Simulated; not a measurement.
Program: an electronic-structure code. Geometries: PBE0-D4/def2-TZVP. ΔE: electronic, gas phase. CBS: MP2 limit from def2 TZ/QZ plus the TZ coupled-cluster correction, frozen cores. DFT in def2-TZVPP. For Ga, Se outer-core shells are correlated without core-valence functions, which leaves a few kJ/mol of doubt a bond. Scalar relativity is left out up to krypton. One conformer a species, not always the lowest.

Reaction (formal exchange of groups at a C–Ga bond): `[CH3][Ga]([Cl])[Cl]` + `C[Se][SiH3]` → `C[SiH2][Se]C` + `[Cl][GaH][Cl]`

Problem. Is it downhill or uphill in electronic energy at CCSD(T)/CBS, and by how much? (Best estimate.)

Solution. The program gave: Nearly level: ΔE = +2.6 kJ/mol.

Problem. What do these levels give: BLYP-D4, r2SCAN-D4, BHLYP-D4, CAM-B3LYP-D4, ωB97M-V, HF/def2-TZVPP? (Best estimate.)

Solution. Computed: BLYP-D4 0.6, r2SCAN-D4 -1.8, BHLYP-D4 -1.2, CAM-B3LYP-D4 -1.5, ωB97M-V -3.0, HF/def2-TZVPP -0.7 kJ/mol.

Largest T1 diagnostic among the species: 0.011.

From BLYP to BHLYP (50 % exact exchange), in def2-TZVPP and without D4, ΔE moves by −3.6 kJ/mol. Leaving LDA and LC-ωPBE aside and taking each functional with its dispersion term where it has one, the values, not all of them listed here, spread over 11.5 kJ/mol, from B97M-V to B2PLYP. LDA lies −4.2 kJ/mol from PBE without D4.

Wall-clock times of runs on species here (4 to 12 atoms): BLYP-D4/def2-TZVPP single point (4 runs), 1.6 to 4.4 s each; PBE0-D4/def2-TZVP vibrational analysis (4 runs), 53 s to 4 min each. They ran on 2 to 4 threads of Arm Neoverse V1 (where recorded). Some hosts were shared, so the times are rough. The program was a development build.
